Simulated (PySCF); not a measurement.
Isomers of C6H14S, one GFN2-xTB conformer each. Single-point energies are computed at PBE0/pcSseg-1 (PySCF, gas phase, no added dispersion term), electronic only.

Question: Rank them by PBE0/pcSseg-1 energy, lowest first (kJ/mol).
A. `[CH3:1][CH2:2][C@H:3]([SH:4])[CH:5]([CH3:6])[CH3:7]` with C1–C2–C3–S4 -169°, C2–C3–S4–H -53°, C2–C3–C5–C6 65°
B. `[CH3:1][C:2]([CH3:3])([CH3:4])[CH2:5][CH2:6][SH:7]` with C2–C5–C6–S7 -179°, C5–C6–S7–H -61°
C. `[CH3:1][CH2:2][CH:3]([CH2:4][CH3:5])[S:6][CH3:7]` with C1–C2–C3–C4 -176°, C2–C3–C4–C5 176°, C2–C3–S6–C7 63°
D. `[CH3:1][CH2:2][CH2:3][C@H:4]([CH3:5])[CH2:6][SH:7]` with C1–C2–C3–C4 -174°, C2–C3–C4–C5 -69°, C3–C4–C6–S7 -63°, C4–C6–S7–H -62°
E. `[CH3:1][CH2:2][S:3][C@H:4]([CH3:5])[CH2:6][CH3:7]` with C1–C2–S3–C4 -79°, C2–S3–C4–C5 -94°, S3–C4–C6–C7 -67° (2-(ethylthio)butane)

Answer: B (0.0), A (1.2), D (3.1), E (6.4), C (9.5).

As drawn, the lowest has an S–H bond and a quaternary carbon, which the highest lacks. Neighbours about 10 kJ/mol apart or less (CC(C)(C)CCS and CC[C@H](S)C(C)C; CC[C@H](S)C(C)C and CCC[C@H](C)CS; CCC[C@H](C)CS and CCS[C@H](C)CC; CCS[C@H](C)CC and CCC(CC)SC) can change places with a better method, another conformer or zero-point energy. GFN2-xTB itself gives, in the same order: 0.0, 2.4, 6.0, 18.5, 20.7. Both levels put the same isomer lowest; measured from each level's own lowest isomer, the values differ by up to 12.1 kJ/mol (CCS[C@H](C)CC: 18.5 against 6.4).

Which frontier levels, dipoles and rotational constants go with these structures?

| SMILES | HOMO (eV, PBE0/pcSseg-1) | LUMO (eV) | dipole (D) | A, B, C (MHz) |
| --- | --- | --- | --- | --- |
| CC(C)(C)CCS | -6.69 | 0.64 | 1.94 | 4065, 947.3, 937.2 |
| CC[C@H](S)C(C)C | -6.70 | 0.92 | 1.86 | 2160, 1724, 1239 |
| CCC[C@H](C)CS | -6.71 | 0.74 | 1.80 | 2765, 1114, 843.5 |
| CCS[C@H](C)CC | -6.19 | 1.05 | 1.68 | 2539, 1505, 1170 |
| CCC(CC)SC | -6.22 | 1.05 | 1.70 | 2375, 1680, 1220 |

Run times: 5 timed runs behind this (PBE0/pcSseg-1 NMR shielding; inputs of 21 atoms) took 25 to 69 s of wall time each (median 29 s), on one thread of Arm Neoverse N1 or Arm Neoverse V2 (where recorded). Some hosts were shared with other jobs.
